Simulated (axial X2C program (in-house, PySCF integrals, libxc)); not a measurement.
**Spectroscopic constants of CaRa⁺**

All values were computed with an in-house relativistic program for diatomic molecules. Spin-free means the one-electron spin-free X2C Hamiltonian; two-component (2c) means X2C with spin–orbit coupling and atomic mean-field two-electron Coulomb and Gaunt terms, so the difference of the two also holds small scalar two-electron terms. Basis: Ra dyall-v2z [13s15p10d5f], Ca dyall-v2z [9s9p3d] (cores contracted in-house); Gaussian nuclei, density fitting, unrestricted open shells. Masses: Ra 226.025 u, Ca 39.963 u.

State, spin-free: M_S = 1/2, Λ = 0 (beyond evenly filled blocks: σα); electrons by block: σα: 22, σβ: 21, π+α: 11, π+β: 11, π-α: 11, π-β: 11, δ+α: 4, δ+β: 4, δ-α: 4, δ-β: 4, φ+α: 1, φ+β: 1, φ-α: 1, φ-β: 1. Fragments: Ra+ + Ca.

State, 2c: Ω = 1/2 (⟨Sz⟩ = 0.50, ⟨Lz⟩ = 0.00 at PBE0); electrons by block: 1/2: 33, -1/2: 32, 3/2: 15, -3/2: 15, 5/2: 5, -5/2: 5, 7/2: 1, -7/2: 1. Fragments: Ra+ + Ca.

```csv
Hamiltonian,level,Re (Å),ωe (cm⁻¹),ωexe (cm⁻¹),Be (cm⁻¹),αe (cm⁻¹),De (eV),D0 (eV),k (mdyn/Å),μ (D)
spin-free,PBE0,4.354,82.3,0.286,0.02618,0.000113,0.750,0.745,0.136,4.45
spin-free,HF,4.647,73.1,0.186,0.02299,8.12e-05,0.562,0.558,0.107,4.56
spin-free,PBEsol,4.296,83.4,0.314,0.02689,0.000121,0.837,0.832,0.139,4.61
spin-free,BHandHLYP,4.447,75.0,0.3,0.02511,0.000121,0.592,0.588,0.113,4.58
2c,PBE0,4.344,82.8,0.286,0.02631,0.000113,0.761,0.756,0.137,4.52
2c,HF,4.634,73.5,0.183,0.02311,8.08e-05,0.572,0.568,0.108,4.67
2c,PBEsol,4.286,83.9,0.314,0.02703,0.000121,0.849,0.844,0.141,4.68
2c,BHandHLYP,4.436,75.5,0.301,0.02523,0.000121,0.601,0.597,0.114,4.65
```

Dipoles are positive if Ca is the positive end and refer to the centre of mass.

Occupations by symmetry block were frozen at the best pattern of an incomplete PBE0 search. De is counted from the lowest determinant-based energies of the atoms at the same level, without counterpoise correction. Density functionals use the spin component along the axis (collinear). The determinant is spin-polarised beyond a pure state at some levels (its spin-free form has ⟨S²⟩ too high), which makes Re and μ there less reliable.

No reliable constants came from MP2 (2c), MP2 (spin-free): no minimum in range, unconverged points, a curve that is not smooth, a change of character along it, or the two Hamiltonians disagreeing along it.

Rough cost a point (2c) on 1 thread(s) of a shared host, integrals apart: PBE0 1.5 s, HF 1.9 s, PBEsol 0.6 s, BHandHLYP 1.6 s.

The whole task took 3.7 min on 1 thread of Arm Neoverse N1, with other jobs on the host.
